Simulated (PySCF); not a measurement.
# Electronic absorption of C6H7Cl

C6H7Cl.
SMILES: `C=C1CC/C1=C/Cl`

Computed with TDDFT PBE0/def2-SVPD, vertical, gas phase, core orbitals frozen in the response (PySCF 2.14.0, density-fitted response routines). Geometry: GFN2-xTB; no solvent, vibrations or thermal averaging.

```json
{"state": "S1", "E (eV)": "4.97", "λ (nm)": "249.3", "f": "0.279", "|μ| (D)": "3.85", "symmetry": "A′", "main configurations (H = HOMO, L = LUMO)": "H→L (97%)"}
{"state": "S2", "E (eV)": "5.99", "λ (nm)": "207.1", "f": "0.0004", "|μ| (D)": "0.14", "symmetry": "–", "main configurations (H = HOMO, L = LUMO)": "H-2→L (98%)"}
{"state": "S3", "E (eV)": "6.09", "λ (nm)": "203.7", "f": "0.0016", "|μ| (D)": "0.26", "symmetry": "–", "main configurations (H = HOMO, L = LUMO)": "H→L+1 (88%)"}
{"state": "S4", "E (eV)": "6.37", "λ (nm)": "194.7", "f": "0.105", "|μ| (D)": "2.09", "symmetry": "A′", "main configurations (H = HOMO, L = LUMO)": "H-1→L (90%)"}
{"state": "S5", "E (eV)": "6.39", "λ (nm)": "194.1", "f": "0.0050", "|μ| (D)": "0.46", "symmetry": "A″", "main configurations (H = HOMO, L = LUMO)": "H→L+2 (88%)"}
{"state": "S6", "E (eV)": "6.76", "λ (nm)": "183.3", "f": "0.0033", "|μ| (D)": "0.36", "symmetry": "A″", "main configurations (H = HOMO, L = LUMO)": "H→L+3 (86%)"}
```

Triplets (Tamm–Dancoff): T1 2.83 eV, H→L (95%); T2 4.67 eV, H-1→L (79%), H→L+6 (12%).

The lowest singlet comes at 249 nm (480 kJ/mol) in the ultraviolet; it is strong; its leading configuration is HOMO→LUMO (97%). The lowest level is also the most intense of those listed (f = 0.279). Löwdin shares by element: HOMO carbon 59% or more, chlorine 16% (atoms not listed hold the other 26%); LUMO carbon 71% or more (atoms not listed hold the other 29%). Orbital energies (eV): HOMO-3 -9.70, HOMO-2 -8.72, HOMO-1 -8.48, HOMO -6.59, LUMO -1.28, LUMO+1 0.76, LUMO+2 0.90. Weighted by f, the mean energy of these states is 5.38 eV. The listed states span 1.79 eV, and the widest gap between neighbours is 1.01 eV (S1 to S2). Symmetry labels in Cs follow from the direction of the transition dipole and are given only for states with f of 0.002 or more. Singlets were solved by full linear response, triplets in the Tamm–Dancoff approximation.

Run time: the TDDFT PBE0/def2-SVPD run behind this (14 atoms in its input) took 23 s of wall time on one thread of Arm Neoverse V2, with a peak memory of 0.84 GiB. The host was shared, so the time is rough.
